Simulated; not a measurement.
**Molecular dynamics of F₃GeHO**

The input (input.yaml):

```yaml
crystal:
  periodic: [false, false, false]
  atoms:
    - { symbol: Ge, position_ang: [-0.017154, -0.00566, 0.032586] }
    - { symbol: O, position_ang: [0.008727, -0.02572, 1.787064] }
    - { symbol: H, position_ang: [-0.869015, -0.259318, 2.147892] }
    - { symbol: F, position_ang: [1.612682, 0.012927, -0.523992] }
    - { symbol: F, position_ang: [-0.815767, 1.383864, -0.619551] }
    - { symbol: F, position_ang: [-0.827374, -1.387492, -0.6251] }
basis:
  gaussian: { orbitals: def2-SVP }
hamiltonian:
  xc: pbe
  dispersion: d4
md:
  timestep: 0.5
  n_steps: 100
  ensemble: nvt_langevin
  temperature: 2000.0
  initial_velocities: maxwell_boltzmann
  seed: 216577
  friction: 0.01
```

Run as:

```bash
$ dft run input.yaml --threads 1 --pin off --max-ram 2048MiB --backend cpu --events-out ev --progress --plain --runs-dir out
```

It starts from a relaxed structure.

Output, in part (step lines, the closing report, with atoms numbered from 0):

```
md step     0: t =     0.00 fs  T =  1666.7 K  F+E_penalty+E_count = -66702.27369314 eV  E_kin = 1.292600 eV  (27 SCF iters)
[... lines left out ...]
Total energy: -66701.70070112 eV, -2451.2422887296 hartree
Atom 0 at     0.067535    -0.010165    -0.066247 Å, force    -1.035872     1.309646    -0.133875 eV/Å
Atom 1 at    -0.064448     0.308123     1.646389 Å, force    -1.396034     3.125917    -0.364636 eV/Å
Atom 2 at    -0.578777     1.229537     1.489139 Å, force     1.257167    -2.240603     1.188039 eV/Å
Atom 3 at     1.649150    -0.381050    -0.576510 Å, force     0.804949     0.390356    -0.513749 eV/Å
Atom 4 at    -0.841380     1.421884    -0.765626 Å, force     1.230071    -1.662362     0.437577 eV/Å
Atom 5 at    -0.685854    -1.500484    -0.343651 Å, force    -0.860281    -0.922955    -0.613356 eV/Å
Dipole moment:    -0.066838     0.318614     0.064223 e Å
```

The steps, from the saved trajectory:

```csv
time (fs),T (K),potential energy less start (eV)
0,1667,0.000
1.5,1924,0.038
3,1611,0.165
4.5,1373,0.307
6,1311,0.439
7.5,1272,0.606
9,1204,0.704
10.5,1190,0.621
12,1145,0.665
13.5,1092,0.705
15,1315,0.567
16.5,1619,0.453
18,1513,0.590
19.5,1504,0.562
21,1358,0.670
22.5,987,0.867
24,899,0.832
25.5,1032,0.773
27,817,0.910
28.5,692,0.783
30,700,0.669
31.5,486,0.724
33,757,0.611
34.5,904,0.458
36,819,0.477
37.5,980,0.389
39,911,0.422
40.5,742,0.571
42,713,0.550
43.5,674,0.479
45,570,0.566
46.5,534,0.586
48,662,0.491
49.5,586,0.555
```

The run went to its last step. The mean temperature of the second half is 63 % below the set value. A run of 0.05 ps of so small a system gives no equilibrium averages.

The same pairs are bonded in the first frame and the last. Pairs count as bonded within 1.25 times the sum of covalent radii (0.12 Å more for H–H).

Last frame:

```xyz
6
Properties=species:S:1:pos:R:3
Ge 0.068 -0.010 -0.066
O -0.064 0.308 1.646
H -0.579 1.230 1.489
F 1.649 -0.381 -0.577
F -0.841 1.422 -0.766
F -0.686 -1.500 -0.344
```

The run took 3.9 min on 1 thread of Arm Neoverse V1, with other jobs on the host, peak memory 0.12 GiB.
